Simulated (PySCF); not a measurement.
CdF₂ (SMILES [F][Cd][F]), singlet, geometry from GFN2-xTB (which is strongly bent here, whereas the real gas-phase molecule is linear and has no dipole moment, so the dipole and excitation energies below belong to this bent shape only) (core potentials on Cd).

PySCF was given this input:
```python
from pyscf import gto, scf, dft, tdscf

mol = gto.M(
    atom='''
Cd    0.30778358   -0.02139685   -0.07956996
F    -1.00402103    1.16797789   -0.79543098
F    -0.63749138   -1.05386136    1.21980408
''',
    basis='def2-svp',
    ecp={'Cd': 'def2-svp'},
    verbose=4,
)

mf = dft.RKS(mol)
mf.xc = 'pbe'
mf.kernel()
td = mf.TDA()
td.nstates = 5
td.kernel()
td.analyze(verbose=3)
```

Question: Give the dipole moment at the level PySCF with PBE/def2-SVP, TDA.

Answer: 4.74 D

Question: Give the nuclear repulsion energy at the level PBE/def2-SVP, TDA.

Answer: 113.9270 Eh

Question: What number of basis functions does PBE/def2-SVP, TDA give?

Answer: 59

Question: Estimate the lowest singlet excitation energy that PBE/def2-SVP, TDA returns for this input.

Answer: 2.59 eV
